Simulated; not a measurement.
Two structures of C5H13Al, singlet, reached by relaxing down either side of one saddle point (PBE0-D4/def2-TZVP). Energies are electronic, without zero-point energy. Computed with an electronic-structure code (basis: def2-TZVPP and def2-QZVPP); correlated methods freeze the cores. Extrapolation: Hartree–Fock as exp(−7.88 √X), correlation as X^−2.97. First:

Al1  (-0.159, 0.569, -0.008)
C2  (1.431, 1.319, 0.888)
C3  (-0.314, 0.754, -1.964)
C4  (-1.810, 0.419, 1.060)
C5  (-0.122, -2.046, 0.043)
C6  (1.161, -1.689, -0.017)
H7  (2.361, 1.168, 0.333)
H8  (1.298, 2.404, 0.987)
H9  (1.574, 0.930, 1.900)
H10  (-1.077, 0.100, -2.399)
H11  (-0.606, 1.779, -2.218)
H12  (0.627, 0.563, -2.490)
H13  (-2.247, 1.419, 1.175)
H14  (-1.633, 0.040, 2.071)
H15  (-2.579, -0.206, 0.596)
H16  (-0.600, -2.293, 0.984)
H17  (-0.729, -2.129, -0.851)
H18  (1.644, -1.468, -0.963)
H19  (1.778, -1.632, 0.872)
(Å)

Second:

Al1  (-1.043, 0.129, -0.153)
C2  (2.304, 0.157, 0.583)
C3  (-0.562, 1.139, -1.763)
C4  (-2.798, 0.431, 0.663)
C5  (0.179, -1.218, 0.600)
C6  (1.636, -1.137, 0.151)
H7  (3.352, 0.200, 0.274)
H8  (1.800, 1.028, 0.147)
H9  (2.273, 0.269, 1.671)
H10  (-1.377, 1.139, -2.494)
H11  (-0.379, 2.191, -1.513)
H12  (0.337, 0.764, -2.260)
H13  (-3.012, 1.499, 0.773)
H14  (-2.904, -0.036, 1.646)
H15  (-3.593, 0.027, 0.024)
H16  (0.122, -1.173, 1.696)
H17  (-0.243, -2.202, 0.346)
H18  (1.697, -1.224, -0.940)
H19  (2.211, -1.983, 0.549)
(Å)

Problem. Which bonds change from the first to the second?

Solution. C₃H₉Al ([CH3][Al]([CH3])[CH3]) + C₂H₄ (C=C) → C₅H₁₃Al ([CH3][CH2][CH2][Al]([CH3])[CH3]); bonds formed: Al1–C5, C2–C6; bonds broken: Al1–C2.

Problem. Give the saddle point's structure and its height above each. (Judge from chemistry; the value comes from the calculation.)

Solution. By the calculation: 108.5 kJ/mol above the first and 164.7 kJ/mol above the second (CCSD(T) at an estimated basis limit (MP2 extrapolated from triple and quadruple zeta, plus CCSD(T) − MP2 in triple zeta)).
```
19
angstrom
Al -0.4837 0.0985 -0.1868
C 1.3444 0.7920 0.7206
C -0.4930 0.8127 -2.0137
C -1.7839 0.5578 1.2076
C 0.0485 -1.8810 -0.1440
C 1.2657 -1.2760 0.2679
H 2.3967 0.7665 0.4519
H 0.9651 1.7504 0.3294
H 1.2307 0.8025 1.8039
H -1.3569 0.4590 -2.5850
H -0.5343 1.9074 -2.0164
H 0.4031 0.5225 -2.5720
H -1.7991 1.6372 1.3936
H -1.5574 0.0657 2.1584
H -2.7992 0.2643 0.9233
H -0.5294 -2.4170 0.6004
H 0.0025 -2.2686 -1.1555
H 2.0572 -1.1787 -0.4643
H 1.6229 -1.4149 1.2807
```

T1 diagnostic: at most 0.013.

Labels in which every atom is bracketed show which atoms are joined, not bond orders.

For scale, one of the runs: CCSD(T)/def2-TZVPP, 379 basis functions, launched by `dft run in.yaml --threads 4 --pin off --events-out ev --progress --plain --max-ram 46080MiB --backend cuda --devices 0, --max-vram 37GiB`. Time: 8.5 s of wall clock on 4 CPU threads of an AMD EPYC 7R13 and a share of one NVIDIA H100; the host was shared. Peak host memory: 0.9 GiB.
